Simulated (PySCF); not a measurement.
HSZn (SMILES [SH][Zn]), doublet, at a GFN2-xTB geometry (such geometries of metal compounds can be far from the true shape) (the spin is typed, not shown lowest); PBE/def2-SVP, TDA (PySCF).

A correct input:

Input for PySCF:
```python
from pyscf import gto, scf, dft, tdscf

mol = gto.M(
    atom='''
Zn   -0.427563   -0.703365   -0.307085
S     0.705798    1.281730    0.496629
H     1.534120    0.593267    1.266468
''',
    basis='def2-svp',
    charge=0,
    spin=1,
    verbose=4,
)

mf = dft.UKS(mol)
mf.xc = 'pbe'
mf.kernel()
td = mf.TDA()
td.nstates = 5
td.kernel()
td.analyze()
```

It converges to -2177.34066 Eh.

Edit:
```diff
 td = mf.TDA()
-td.nstates = 5
+td.nstate = 5
 td.kernel()
```

Task: Predict the outcome of the edited job.

Result: td.nstate is no attribute, so the default of three states ran. The run ends without an error and gives excitation energies of 1.28, 3.67, 4.69 eV, where the correct input gives 1.28, 3.67, 4.69, 5.00, 5.10 eV.

Edit:
```diff
 mf.xc = 'pbe'
+mf.max_cycle = 2
 mf.kernel()
```

Task: Predict the outcome of the edited job.

Result: The response ran on an unconverged SCF. The run doesn't converge: `WARN: Ground state SCF is not converged`.

Edit:
```diff
 td.nstates = 5
+td.analyze()
 td.kernel()
-td.analyze()
```

Task: What happens when this is run?

Result: td.analyze() was called ahead of td.kernel(). The run stops with an error: `TypeError: unsupported operand type(s) for *: 'NoneType' and 'float'`.
